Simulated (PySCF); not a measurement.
Ligand series L-Ag-X. All species are isolated molecules in the gas phase. One relaxed conformer stands for each flexible species; it need not be the lowest. Multiplicities are imposed; where one is given, others were not computed.

Level of theory: PBE-D3(BJ)/def2-TZVP // r2SCAN-D4/def2-SVP (PySCF). 

```json
[
 {"species": "L = CO, X = H ([Ag(CO)(H)])", "coordination number": "2", "LUMO (eV)": "-3.37", "charge on the central atom (Mulliken) (e)": "?"},
 {"species": "L = CO, X = CN ([Ag(CO)(CN)])", "coordination number": "2", "LUMO (eV)": "-4.05", "charge on the central atom (Mulliken) (e)": "0.10"},
 {"species": "L = NH3, X = F ([Ag(NH3)(F)])", "coordination number": "2", "LUMO (eV)": "-1.82", "charge on the central atom (Mulliken) (e)": "0.32"},
 {"species": "L = NH3, X = Cl ([Ag(NH3)(Cl)])", "coordination number": "2", "LUMO (eV)": "?", "charge on the central atom (Mulliken) (e)": "0.24"},
 {"species": "L = NH3, X = CH3 ([Ag(NH3)(CH3)])", "coordination number": "?", "LUMO (eV)": "?", "charge on the central atom (Mulliken) (e)": "0.14"},
 {"species": "L = CNH, X = H ([Ag(CNH)(H)])", "coordination number": "2", "LUMO (eV)": "?", "charge on the central atom (Mulliken) (e)": "-0.15"},
 {"species": "L = CNH, X = CN", "coordination number": "2", "LUMO (eV)": "-3.01", "charge on the central atom (Mulliken) (e)": "0.02"},
 {"species": "L = C2H4, X = CH3", "coordination number": "3", "LUMO (eV)": "?", "charge on the central atom (Mulliken) (e)": "0.13"}
]
```

Question: Complete the blanks.

Answer: 
- L = CO, X = H ([Ag(CO)(H)]), charge on the central atom (Mulliken) (e): -0.06
- L = NH3, X = Cl ([Ag(NH3)(Cl)]), LUMO (eV): -1.92
- L = NH3, X = CH3 ([Ag(NH3)(CH3)]), coordination number: 2
- L = NH3, X = CH3 ([Ag(NH3)(CH3)]), LUMO (eV): -1.20
- L = CNH, X = H ([Ag(CNH)(H)]), LUMO (eV): -2.33
- L = C2H4, X = CH3, LUMO (eV): -2.37
